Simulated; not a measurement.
Computed with an electronic-structure code on PBE0-D4/def2-TZVP structures; ΔE is electronic, products minus reactants. CCSD(T)/CBS adds triple-zeta CCSD(T) − MP2 to the extrapolated MP2 energy (def2 sets, frozen cores). This one scheme is used for every species. Functionals use def2-TZVPP. For Br outer-core shells are correlated without core-valence functions, which leaves a few kJ/mol of doubt a bond. Scalar relativity is left out up to krypton. Each species was taken in one conformer, which may not be the lowest.

Reaction (ligand exchange at a Zn–S bond): `C[S][Zn][Br]` + HCl → `[Cl][Zn][Br]` + CH₃SH

`C[S][Zn][Br]`:

```xyz
7

C    -0.904   -0.225    0.786
S    -0.331   -1.096   -0.712
Zn    1.323    0.134   -1.343
Br    3.042    1.401   -2.011
H    -0.136   -0.200    1.558
H    -1.242    0.785    0.562
H    -1.752   -0.799    1.160
```

HCl:

Cartesian coordinates in Å:
```
Cl -0.156 0.467 -0.408
H 0.156 -0.467 0.408
```

`[Cl][Zn][Br]`:

```xyz
3

Cl   -1.689    0.981    0.854
Zn   -0.035    0.020    0.018
Br    1.724   -1.001   -0.872
```

CH₃SH:

```xyz
6

C     0.377    0.293   -0.116
S    -0.397   -1.187    0.571
H     0.188    0.383   -1.186
H     1.449    0.174    0.038
H     0.049    1.193    0.402
H    -1.667   -0.855    0.291
```

```tsv
level	ΔE (kcal/mol)
PBE0	-10.7
BHLYP	-13.1
```

**Question.** What does CCSD(T)/CBS give? (Estimate.)

**Answer.** Computed: -11.0 kcal/mol. The listed levels differ from it by 0.3, -2.1 kcal/mol.

Largest T1 diagnostic among the species: 0.012.

From PBE to PBE0 (25 % exact exchange), in def2-TZVPP and without D4, ΔE moves by −1.5 kcal/mol. Leaving LDA and LC-ωPBE aside and taking each functional with its dispersion term where it has one, the values, not all of them listed here, spread over 3.7 kcal/mol, from BHLYP-D4 to revPBE-D4. LDA lies +0.9 kcal/mol from PBE without D4.

Wall times of runs on species here (2 to 7 atoms): revPBE-D4/def2-TZVPP single point (4 runs), 0.2 to 1.1 s each; PBE-D4/def2-TZVPP single point (4 runs), 0.25 to 1.4 s each; PBE0-D4/def2-TZVPP single point (4 runs), 0.2 to 2.1 s each; BHLYP-D4/def2-TZVPP single point (4 runs), 0.25 to 2.2 s each; PBE0-D4/def2-TZVP relaxation (4 runs), 0.65 to 27 s each; PBE0-D4/def2-TZVP vibrational analysis (4 runs), 1.5 to 73 s each. They ran on 2 to 4 threads of various Arm Neoverse and Intel Xeon processors (where recorded). Some hosts were shared, so the times are rough. The program was a development build.
